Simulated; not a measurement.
The numbers below are computed, except where a source is named.
At I, 85 electrons, occupied as [Xe] 4f14 5d9 6s2 6p6 (not the ground configuration).

Code: a radial shooting solver on a logarithmic mesh with Libxc functionals. Model: Dirac Kohn-Sham, PBE, spin-unpolarised, spherical densities, finite nucleus; open shells fill j = l - 1/2 first; Fermi nuclear charge, rms radius 5.5391 fm.

Energy parts (eV):
total: -623639.59
kinetic: 735252.59
electron-nucleus: -1585443.86
Hartree: 237850.79
exchange-correlation: -11299.11

Orbitals (lengths in bohr, moments of r in powers of bohr):
\begin{tabular}{lrrr}
orbital & occ. & eigenvalue (eV) & <r^2> \\ \hline
1s1/2 & 2 & -95677.50 & 0.0003254 \\
2s1/2 & 2 & -17335.71 & 0.004856 \\
2p1/2 & 2 & -16680.35 & 0.003395 \\
2p3/2 & 4 & -14080.69 & 0.004571 \\
3s1/2 & 2 & -4233.912 & 0.03142 \\
3p1/2 & 2 & -3935.011 & 0.02844 \\
3p3/2 & 4 & -3348.961 & 0.03470 \\
3d3/2 & 4 & -2859.117 & 0.02632 \\
3d5/2 & 6 & -2735.861 & 0.02801 \\
4s1/2 & 2 & -1001.762 & 0.1490 \\
4p1/2 & 2 & -870.2078 & 0.1503 \\
4p3/2 & 4 & -723.8409 & 0.1802 \\
4d3/2 & 4 & -509.8150 & 0.1846 \\
4d5/2 & 6 & -482.5129 & 0.1947 \\
4f5/2 & 6 & -203.6211 & 0.2041 \\
4f7/2 & 8 & -197.1216 & 0.2098 \\
5s1/2 & 2 & -191.3077 & 0.6942 \\
5p1/2 & 2 & -144.1003 & 0.7780 \\
5p3/2 & 4 & -113.9808 & 0.9424 \\
5d3/2 & 4 & -46.2677 & 1.351 \\
5d5/2 & 5 & -42.2107 & 1.440 \\
6s1/2 & 2 & -21.0682 & 4.095 \\
6p1/2 & 2 & -10.1090 & 5.926 \\
6p3/2 & 4 & -6.7575 & 7.942 \\
\end{tabular}

The highest occupied level is 6p3/2 at -6.757 eV. The electron density at the nucleus is 3.504e+06 e/bohr^3.

Run time: the run behind this took 0.22 s of wall time on one thread (processor not recorded).
